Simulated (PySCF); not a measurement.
Members of one series of related molecules.

All values: wB97X-D/def2-SVPD (PySCF) at GFN2-xTB geometries, gas phase, one conformer each. Core orbitals are frozen in the response; Δα² is half the sum of the squared differences of the principal polarisabilities.

(1) Rank by HOMO energy, highest first.
A. `n1c(ncc(n1)C)F`
B. `c1(C)nnc(C#C)nc1`
C. `CSc1ncc(C)nn1`

(2) Rank by mean static polarisability, lowest first.
A. `C#CC1=NN=C(C)C=N1`
B. `Cc1nnc(C)c(C#N)n1`
C. `Cc1cnc(F)nn1`
D. `CSc1ncc(C)nn1`

Answers

(1) C (-8.53 eV), B (-8.83 eV), A (-9.20 eV).

(2) C (9.66 Å³), A (13.56 Å³), B (14.04 Å³), D (15.15 Å³).

All values together:

```
           SMILES  formula  μ (D)  HOMO (eV)  LUMO (eV)  α (Å³)  Δα (Å³)  electrons  α per electron (Å³)
    CSc1ncc(C)nn1  C5H7N3S   1.75      -8.53      -0.22   15.15    10.97         74                0.205
     Cc1cnc(F)nn1  C4H4FN3   4.29      -9.20      -0.64    9.66     5.70         58                0.167
   C=Cc1ncc(C)nn1   C6H7N3   2.78      -8.61      -0.25   13.97    11.06         64                0.218
   C#Cc1ncc(C)nn1   C6H5N3   2.83      -8.83      -0.34   13.56    12.17         62                0.219
Cc1nnc(C)c(C#N)n1   C6H6N4   1.37      -9.23      -1.33   14.04     9.00         70                0.201
```

Conformers: `[CH3:1][S:2][c:3]1[n:4][cH:5][c:6]([CH3:7])[n:8][n:9]1` with C1–S2–C3–N4 180°; `[CH2:1]=[CH:2][c:3]1[n:4][cH:5][c:6]([CH3:7])[n:8][n:9]1` with C1–C2–C3–N4 0°.

Run times: 5 timed runs behind this (TDDFT wB97X-D/def2-SVPD; inputs of 12 to 16 atoms) took 33 s to 2.6 min of wall time each (median 54 s), on one thread of Arm Neoverse V1 or Arm Neoverse V2 (where recorded). Some hosts were shared with other jobs, which can slow a run.
